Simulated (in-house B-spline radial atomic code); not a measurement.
Successive ionisation energies of moscovium; each step leads to the configuration of the next row (after the last: bare). NIST's values go from ground level to ground level; the uncertainty of those that are theory runs from under 0.1 % in few-electron ions to several per cent in heavy many-electron ones. Computed with a B-spline radial code for spherical atoms: non-relativistic Hartree-Fock, average of the configuration, point nuclei.

For ions that NIST doesn't list, the configuration is carried over from the isoelectronic series.

This level leaves out relativity, spin-orbit splitting included, which matters for heavy ions.

| ion | configuration | ionisation energy (eV) | highest orbital | largest mean radius (bohr) |
| --- | --- | --- | --- | --- |
| Mc107+ | [He] 2s2 2p4 | 41028.0 | 2p | 0.053427 |
| Mc108+ | [He] 2s2 2p3 | 41555.7 | 2p | 0.053287 |
| Mc109+ | [He] 2s2 2p2 | 42086.1 | 2p | 0.053148 |
| Mc110+ | [He] 2s2 2p1 | ? | ? | ? |
| Mc111+ | [He] 2s2 | 43280.6 | 2s | 0.052871 |
| Mc112+ | [He] 2s1 | 43745.6 | 2s | 0.052743 |
| Mc113+ | 1s2 | ? | ? | ? |
| Mc114+ | 1s1 | 179935.3 | 1s | 0.013043 |

(1) Fill in the row of Mc110+.

(2) Fill in the row of Mc113+.

(3) Where is the largest jump?

Answers

(1) ionisation energy (eV): 42619.4; highest orbital: 2p; largest mean radius (bohr): 0.053009.

(2) ionisation energy (eV): 177982.5; highest orbital: 1s; largest mean radius (bohr): 0.013086.

(3) From Mc112+ to Mc113+, by a factor of 4.07 (43746 to 177980 eV); the highest orbital goes from 2s to 1s.

Run times: 8 timed runs behind this needed 0.02 to 0.04 s of wall time each (median 0.03 s), on one thread (processor not recorded).
